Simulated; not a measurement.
The berkelium ion Bk+, 96 electrons, occupied as [Rn] 5f10 (not the ground configuration).

All-electron calculation, scalar-relativistic Kohn-Sham, BLYP, spin-polarised, spherical densities, point nucleus; open shells are filled with parallel spins first (spin-orbit coupling, left out, can overturn this in heavy ions). Program: a radial shooting solver on a logarithmic mesh with Libxc functionals.

Energy parts (hartree):
| part | energy |
|---|---|
| total | -32078.6021 |
| kinetic | 38750.0844 |
| electron-nucleus | -82145.7555 |
| Hartree | 11838.8021 |
| exchange-correlation | -521.7331 |

Orbitals (lengths in bohr, moments of r in powers of bohr; r(90%) holds 90 % of the orbital's charge):
orbital	occ.	eigenvalue (hartree)	r(90%)
1s up	1	-4865.026	0.0234
1s down	1	-4865.026	0.0234
2s up	1	-928.5347	0.0826
2s down	1	-928.5342	0.0826
2p up	3	-754.9217	0.0819
2p down	3	-754.9211	0.0819
3s up	1	-238.3675	0.200
3s down	1	-238.3507	0.200
3p up	3	-190.8284	0.212
3p down	3	-190.8107	0.212
3d up	5	-153.2084	0.200
3d down	5	-153.1945	0.200
4s up	1	-62.58022	0.419
4s down	1	-62.56933	0.419
4p up	3	-47.10404	0.460
4p down	3	-47.09504	0.460
4d up	5	-32.79166	0.487
4d down	5	-32.78165	0.487
4f up	7	-18.04365	0.495
4f down	7	-18.02764	0.495
5s up	1	-14.23388	0.847
5s down	1	-14.18189	0.846
5p up	3	-9.33830	0.967
5p down	3	-9.27099	0.965
5d up	5	-4.53545	1.15
5d down	5	-4.45577	1.15
5f up	7	-0.23630	2.18
5f down	3	-0.16336	2.40
6s up	1	-2.11366	1.90
6s down	1	-2.04058	1.92
6p up	3	-1.00157	2.50
6p down	3	-0.94959	2.54

The highest occupied level is 5f down at -4.445 eV. Spin moment in Bohr magnetons: 4. Summed over all electrons, <r^2> = 62.98 bohr^2, which gives a Langevin (diamagnetic) susceptibility term of -49.9 x 10^-6 cm^3/mol.

The run behind this needed 0.49 s of wall time on one thread (processor not recorded).
